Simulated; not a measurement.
The bohrium ion Bh0.125+, configuration [Hg] 5f14 6p(up 3, down 2.875) 6d5 7s2 (fractional occupations, a model configuration).

Method: scalar-relativistic Kohn-Sham, PBE, spin-polarised, spherical densities, finite nucleus; open shells are filled with parallel spins first (spin-orbit coupling, left out, can overturn this in heavy ions); Fermi nuclear charge, rms radius 5.97 fm (estimated from 0.836 A^(1/3) + 0.57 fm); computed with a radial shooting solver on a logarithmic mesh with Libxc functionals.

Energy parts (Ry):
part                        energy
total                  -82959.4592
kinetic                105805.1898
electron-nucleus      -217512.7210
Hartree                 29998.6223
exchange-correlation    -1250.5502

Orbitals (lengths in bohr, moments of r in powers of bohr; r(max) is where P^2 peaks):
| orbital | occ. | eigenvalue (Ry) | <r> | r(max) |
|---|---|---|---|---|
| 1s up | 1 | -12484.85 | 0.01069 | 0.005940 |
| 1s down | 1 | -12484.85 | 0.01069 | 0.005940 |
| 2s up | 1 | -2485.563 | 0.04483 | 0.03748 |
| 2s down | 1 | -2485.554 | 0.04483 | 0.03748 |
| 2p up | 3 | -1926.531 | 0.04412 | 0.03389 |
| 2p down | 3 | -1926.523 | 0.04412 | 0.03389 |
| 3s up | 1 | -657.1424 | 0.1165 | 0.1077 |
| 3s down | 1 | -657.1396 | 0.1165 | 0.1077 |
| 3p up | 3 | -506.8592 | 0.1247 | 0.1147 |
| 3p down | 3 | -506.8563 | 0.1247 | 0.1147 |
| 3d up | 5 | -406.3998 | 0.1146 | 0.09467 |
| 3d down | 5 | -406.3942 | 0.1146 | 0.09467 |
| 4s up | 1 | -182.3816 | 0.2489 | 0.2386 |
| 4s down | 1 | -182.3747 | 0.2489 | 0.2386 |
| 4p up | 3 | -133.6416 | 0.2757 | 0.2632 |
| 4p down | 3 | -133.6354 | 0.2757 | 0.2632 |
| 4d up | 5 | -95.36276 | 0.2847 | 0.2657 |
| 4d down | 5 | -95.35531 | 0.2847 | 0.2657 |
| 4f up | 7 | -58.46413 | 0.2720 | 0.2251 |
| 4f down | 7 | -58.45711 | 0.2720 | 0.2251 |
| 5s up | 1 | -44.75425 | 0.4966 | 0.4790 |
| 5s down | 1 | -44.73731 | 0.4966 | 0.4790 |
| 5p up | 3 | -28.78255 | 0.5696 | 0.5430 |
| 5p down | 3 | -28.76825 | 0.5696 | 0.5431 |
| 5d up | 5 | -15.19243 | 0.6491 | 0.6001 |
| 5d down | 5 | -15.17832 | 0.6488 | 0.6002 |
| 6s up | 1 | -7.27252 | 1.055 | 0.9761 |
| 6s down | 1 | -7.19045 | 1.048 | 0.9732 |
| 6p up | 3 | -3.35344 | 1.336 | 1.192 |
| 6p down | 2.875 | -3.19538 | 1.323 | 1.183 |
| 5f up | 7 | -2.75206 | 0.8332 | 0.6861 |
| 5f down | 7 | -2.71237 | 0.8261 | 0.6855 |
| 7s up | 1 | -0.65798 | 2.796 | 2.399 |
| 7s down | 1 | -0.49496 | 2.970 | 2.468 |
| 6d up | 5 | -0.47228 | 2.142 | 1.661 |
| 6d down | 0 | -0.27231 | 2.277 | 1.651 |

The highest occupied level is 6d up at -6.426 eV. Spin moment in Bohr magnetons: 5.125. The spin density at the nucleus is 0.9 e/bohr^3 (1s -0.9, 2s -7.0, 3s 3.1, 4s 4.6, 5s 1.8, 6s -139.8, 7s 139.1). The electron density at the nucleus is 2.567e+07 e/bohr^3 (large components only). The density falls to 0.001 e/bohr^3 at r = 4.64 bohr. Summed over all electrons, <r^2> = 82.14 bohr^2, which gives a Langevin (diamagnetic) susceptibility term of -65.1 x 10^-6 cm^3/mol.

Run time: the run behind this took 0.47 s (wall time) on one thread (processor not recorded).
